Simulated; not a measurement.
A set of 12 reactions (hydrogen abstraction), with CCSD(T)/CBS values in kJ/mol:

| reaction | ΔE |
| --- | --- |
| `[OH][InH][SH]` + `[SiH3]`• → `[OH][In][SH]`• + SiH₄ | -100.0 |
| `C[O][SnH2][F]` + `[SiH3]`• → `C[O][SnH][F]`• + SiH₄ | -77.2 |
| `CN[SiH2]F` + Cl• → `C[N][SiH2]F`• + HCl | 35.0 |
| `O[SiH](Cl)Br` + `[CH3]`• → `O[Si](Cl)Br`• + CH₄ | -56.4 |
| `[CH3][GeH]([F])[F]` + `[OH]`• → `[CH3][Ge]([F])[F]`• + H₂O | -143.5 |
| `SBS` + `[OH]`• → `S[B]S`• + H₂O | -67.9 |
| `C[O][SnH2][F]` + `F[C](F)F`• → `C[O][SnH][F]`• + `FC(F)F` | -149.2 |
| `[AlH2][O][SiH3]` + `F[C](F)F`• → `[AlH][O][SiH3]`• + `FC(F)F` | -104.8 |
| `CN[SiH2]F` + `[SiH3]`• → `C[N][SiH2]F`• + SiH₄ | 78.6 |
| `O[SiH](Cl)Br` + `[SiH3]`• → `O[Si](Cl)Br`• + SiH₄ | 8.9 |
| `[CH3][GeH]([F])[F]` + `F[C](F)F`• → `[CH3][Ge]([F])[F]`• + `FC(F)F` | -92.8 |
| `O[SiH](Cl)Br` + F• → `O[Si](Cl)Br`• + H–F | -180.1 |

Computed with an electronic-structure code on PBE0-D4/def2-TZVP structures; ΔE is electronic, products minus reactants. CCSD(T)/CBS adds triple-zeta CCSD(T) − MP2 to the extrapolated MP2 energy (def2 sets, frozen cores). This one scheme is used for every species, atoms too. DFT in def2-TZVPP. B3LYP here is the variant with VWN-RPA as its local correlation; programs differ in this. Open shells (•) are unrestricted, without spin–orbit coupling. Spin–orbit coupling would lower the free atoms: a little for Cl, F. def2 core potentials past Kr. For Br, Ge, In, Sn outer-core shells are correlated without core-valence functions, so the limit isn't a true one: a few kJ/mol of doubt a bond, and 10 to 20 or more in all where bonds break to atoms. Scalar relativity is left out up to krypton. One conformer a species, not always the lowest.

Question: Give the mean, mean absolute and largest difference (level minus CCSD(T)/CBS, kJ/mol) for: PBE-D4, r2SCAN-D4, B3LYP-D4, B2PLYP, r2SCAN, PBE0, B3LYP, HF/def2-TZVPP, MP2/def2-TZVPP, CCSD/def2-TZVPP, CCSD(T)/def2-TZVPP, HF/def2-QZVPP, MP2/def2-QZVPP, HF/CBS(def2). (Estimate.)

Answer: Computed: 
```csv
level,mean,mean absolute,largest
PBE-D4,-15.5,15.5,-31.6
r2SCAN-D4,-5.9,7.7,-26.4
B3LYP-D4,-7.2,9.5,-19.0
B2PLYP,-3.4,5.6,-12.0
r2SCAN,-6.0,7.9,-26.7
PBE0,-4.4,4.5,-14.2
B3LYP,-7.7,10.2,-19.3
HF/def2-TZVPP,28.5,35.1,108.3
MP2/def2-TZVPP,-1.2,8.4,21.5
CCSD/def2-TZVPP,6.3,7.2,20.2
CCSD(T)/def2-TZVPP,3.4,3.8,12.0
HF/def2-QZVPP,27.9,34.6,106.5
MP2/def2-QZVPP,-3.3,9.9,22.6
HF/CBS(def2),27.9,34.5,106.2
```

The largest T1 diagnostic in the set is 0.020, for `[OH][In][SH]`• (customary mark 0.045).

CCSD(T)/CBS is a level of theory with its own doubt, and the functionals carry their triple-zeta basis error, so these figures describe this set and don't rank the functionals.

Wall-clock times of runs on species here (2 to 10 atoms): PBE-D4/def2-TZVPP single point (24 runs), 0.2 to 18 s each on 2 to 4 threads; B3LYP-D4/def2-TZVPP single point (24 runs), 0.25 to 12 s each on 2 to 4 threads; r2SCAN-D4/def2-TZVPP single point (24 runs), 0.45 to 15 s each on 2 to 4 threads; CCSD(T)/def2-TZVPP single point (24 runs), 0.25 s to 6.7 min each on 2 to 4 threads, plus one NVIDIA H100 GPU for 6 of the runs; PBE0-D4/def2-TZVP relaxation (24 runs), 0.65 s to 2.2 min each on 2 to 4 threads; PBE0-D4/def2-TZVP vibrational analysis (22 runs), 0.8 s to 3.2 min each on 2 to 4 threads. They ran on various AMD EPYC, Arm Neoverse and Intel Xeon processors (where recorded). Some hosts and some GPUs were shared with other jobs. The program was a development build.
